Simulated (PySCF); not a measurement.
GeH4N2, SMILES [NH2][Ge][NH2] (connectivity only; charge and spin as stated), neutral, multiplicity 1. Atoms are numbered in the order given.

```xyz
7

Ge     0.0000     0.0000     0.4633
N      0.0000    -1.3694    -0.7455
H      0.0000    -2.3300    -0.4448
H      0.0000    -1.2811    -1.7498
N      0.0000     1.3694    -0.7455
H      0.0000     1.2811    -1.7498
H      0.0000     2.3300    -0.4448
```
Charge 0, spin multiplicity 1.

Geometry optimised at ωB97X-D3(BJ)/def2-TZVP. The values are those of a single conformer.

Method: HF/def2-TZVPD (PySCF).

Mulliken values depend strongly on the basis, most of all with diffuse functions as here. Atomic charges (e):

```
atom  Mulliken  meta-Löwdin  IAO
----  --------  -----------  ---
Ge1       0.32         0.59    ?
N2       -0.50        -0.73    ?
H3        0.18         0.22    ?
H4        0.17         0.21    ?
N5       -0.50        -0.73    ?
H6        0.17         0.21    ?
H7        0.18         0.22    ?
```

Q: Complete the blanks. (Estimate from the structure and the level; the computed values follow.)

A: 
- Ge1, IAO: 0.69
- N2, IAO: -0.86
- H3, IAO: 0.26
- H4, IAO: 0.25
- N5, IAO: -0.86
- H6, IAO: 0.25
- H7, IAO: 0.26
